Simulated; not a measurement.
Trial structure: Pb2Cl4, start arrangement: direct bond, ends staggered.

```xyz
6

Pb     0.0000     0.0000    -1.4600
Pb     0.0000     0.0000     1.4600
Cl     2.1477     0.0000    -2.7000
Cl    -2.1477     0.0000    -2.7000
Cl     0.0000     2.1477     2.7000
Cl     0.0000    -2.1477     2.7000
```
Charge 0, spin multiplicity 1.

Level of theory: PBE0-D3(BJ)/def2-TZVP with def2 ECPs, restricted.

After 15 energy evaluations the energy has fallen by 28.6 kcal/mol and it ends as separated Cl2Pb + Cl2Pb (closest contact Pb1···Pb2 5.1 Å). Against the start: No longer counted as bonds: Pb1–Pb2 (2.92 → 5.12 Å). The end point (D2d): no bound minimum reached, the pieces drift apart.

Final geometry:
```xyz
6

Pb     0.0000     0.0000    -2.5615
Pb     0.0000     0.0000     2.5615
Cl     1.8672     0.0000    -4.1451
Cl    -1.8672     0.0000    -4.1451
Cl     0.0000     1.8672     4.1451
Cl     0.0000    -1.8672     4.1451
```

Another start of this set ends 34.8 kcal/mol lower at this level (three-dimensional, 6 bonds (2 Cl with 1 neighbour, 2 Cl with 2 neighbours, 2 Pb with 3 neighbours); Cs). Spin–orbit coupling is left out, which matters for heavy atoms. Distances between the pieces and their soft modes are only loosely converged. Bonds are judged by distance (1.2 times the sum of covalent radii, 1.32 for bridging hydrogen, 1.5 where pieces are held stiffly; atoms across a flat four-ring of two O, N, S or halogen bridges, and doubly bridged s-block atoms, are not joined).
